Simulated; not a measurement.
Correlation energies from several functionals, in hartree. Species: Xe [Xe]; Zr4+ [Kr]; K [Ar] 4s1; C4+ [He]; Cd12+ [Kr]. Calculated with a radial shooting solver on a logarithmic mesh with Libxc functionals: non-relativistic Kohn-Sham, exchange-only PBE, spin-polarised, spherical densities, point nucleus. Every spin shell is full or empty, so the densities are truly spherical. Functionals are evaluated on that one density, not self-consistently.

functional       Xe     Zr4+         K        C4+    Cd12+
PW92        -5.1759  -3.4733   -1.4876   -0.17274  -3.7719
VWN5        -5.1978  -3.4889   -1.4945   -0.17367  -3.7882
PZ          -5.1765  -3.4716   -1.4851   -0.17215  -3.7731
Wigner      -2.8805  -1.9382  -0.94707   -0.10706  -1.9653
Chachiyo    -5.1086  -3.4268   -1.4615   -0.16972  -3.7292
PW91        -3.1443  -2.0171  -0.79779  -0.056878  -2.1484
TPSS        -2.9157  -1.8571  -0.73217  -0.047811  -1.9600
SCAN        -2.9046  -1.8424  -0.72156  -0.042847  -1.9491
B95         -3.5513  -2.2730  -0.85339  -0.063876  -2.5043

Time and hardware: 5 timed runs behind this took 0.11 to 0.32 s of wall time each (median 0.25 s), on one thread (processor not recorded).
